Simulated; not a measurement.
Polarisability of the astatine ion At6+, [Xe] 4f14 5d10 6s1, at imaginary frequency. Calculated with a radial shooting solver on a logarithmic mesh with Libxc functionals: scalar-relativistic Kohn-Sham, exchange-only LDA, spin-unpolarised, spherical densities, finite nucleus; Fermi nuclear charge, rms radius 5.5391 fm. Response by self-consistent Sternheimer equations with the Hartree and adiabatic exchange-only LDA kernel, the relativistic mass of each level held fixed and spin-orbit coupling left out.

w (hartree)  alpha1(iw) (bohr^3)  alpha2(iw) (bohr^5)
0.00266                    3.797                6.533
0.0143                     3.796                6.532
0.0360                     3.792                6.529
0.0697                     3.777                6.519
0.118                      3.742                6.494
0.186                      3.666                6.438
0.280                      3.521                6.322
0.413                      3.275                6.098
0.605                      2.914                5.691
0.892                      2.461                5.013
1.35                       1.955                4.032
2.12                       1.406                2.853
3.59                      0.8305                1.682
6.94                      0.3498               0.7109
17.5                     0.08991               0.1529

Static values: alpha1 = 3.797 bohr^3 (0.5626 angstrom^3; uncoupled 6.299), alpha2 = 6.533 bohr^5, alpha3 = 25.47 bohr^7. C6 = 16.08, C8 = 155.2, triple-dipole C9 = 39.95 atomic units. One-pole (London) frequency 4 C6 / (3 alpha1^2) = 1.487 hartree, against 2.957 for minus the highest occupied eigenvalue.

The run behind this took 1.5 s (wall time) on one thread (processor not recorded).
